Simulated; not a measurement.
`C[SiH](O)[SiH2]O` → `OC([SiH3])O[SiH3]`  (isomerisation)

Computed with an electronic-structure code on PBE0-D4/def2-TZVP structures; ΔE is electronic, products minus reactants. CCSD(T)/CBS is the MP2 limit (def2-TZVPP, def2-QZVPP) plus CCSD(T) − MP2 in def2-TZVPP, frozen cores. Each species was taken in one conformer, which may not be the lowest.

```csv
level,ΔE (kJ/mol)
CCSD/def2-TZVPP,245.7
HF/def2-QZVPP,237.1
SCS-MP2/def2-QZVPP,250.1
CCSD/CBS(def2),254.6
```

Problem. What does CCSD(T)/CBS give? (An estimate is asked.)

Solution. Computed: +253.3 kJ/mol. The listed levels differ from it by -7.6, -16.2, -3.2, 1.3 kJ/mol.

Largest T1 diagnostic among the species: 0.013.

From PBE to PBE0 (25 % exact exchange), in def2-TZVPP and without D4, ΔE moves by +5.8 kJ/mol. In def2-TZVPP, CCSD(T) changes the Hartree–Fock value by +7.9 kJ/mol (the triples alone add −1.3 kJ/mol) and MP2 changes it by +18.4 kJ/mol.

CCSD(T)/CBS has its own doubt, a few kJ/mol and more with outer-core shells, so smaller differences from it don't rank the levels.

Wall times of runs on species here (13 atoms): PBE0-D4/def2-TZVPP single point (2 runs), 3.9 to 4.6 s each; CCSD(T)/def2-TZVPP single point (2 runs), 4.4 to 5.6 min each. They ran on 4 threads of Arm Neoverse V1 or Arm Neoverse V2. The hosts were shared, and the program was a development build.
